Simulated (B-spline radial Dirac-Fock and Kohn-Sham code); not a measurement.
**Scattering functions of Bi⁺**

System: Bi⁺ in the configuration [Xe] 4f14 5d10 6s2 6p2, inside a Watson sphere of charge -1 and radius 2.7 Å (a model of the Madelung potential; inside it an electron's potential energy is raised by 5.3 eV).

Calculated with an atomic code on a B-spline grid, using relativistic Hartree-Fock (Dirac-Fock) wave functions, averaged over the configuration. f₀ is the Fourier transform of the spherical electron density, S the Waller-Hartree incoherent function, and s = sin θ/λ. The electron scattering factor follows from the Mott-Bethe formula f_e = 0.023934 Å⁻¹·(Z − f₀)/s².

```
s (Å⁻¹)      f₀       S  f_e (Å)
      0  82.000   0.000        –
   0.04  81.295   0.812   25.506
   0.05  80.913   1.233   19.984
   0.07  79.939   2.250   14.950
   0.08  79.362   2.819   13.604
   0.11  77.357   4.636   11.161
   0.13  75.861   5.863   10.111
   0.17  72.682   8.218    8.545
   0.21  69.445  10.385    7.357
   0.27  64.730  13.349    5.998
   0.34  59.599  16.575    4.845
   0.42  54.309  20.101    3.893
   0.53  48.072  24.665    2.976
   0.67  41.681  29.933    2.203
   0.85  35.234  35.529    1.582
   1.07  28.961  40.737    1.130
   1.35  22.864  46.057    0.790
    1.7  17.965  51.672    0.539
   2.14  14.671  57.518    0.357
    2.7  11.997  62.969    0.233
   3.41   9.032  67.419    0.152
    4.3   6.440  71.037    0.099
   5.42   4.936  74.074    0.064
```

f₀ starts at the number of electrons, 82, and has fallen to half at s ≈ 0.69 Å⁻¹. The sum of ⟨r²⟩ over the electrons is 61.24 bohr². For an ion f_e diverges as s goes to zero, because of the net charge.
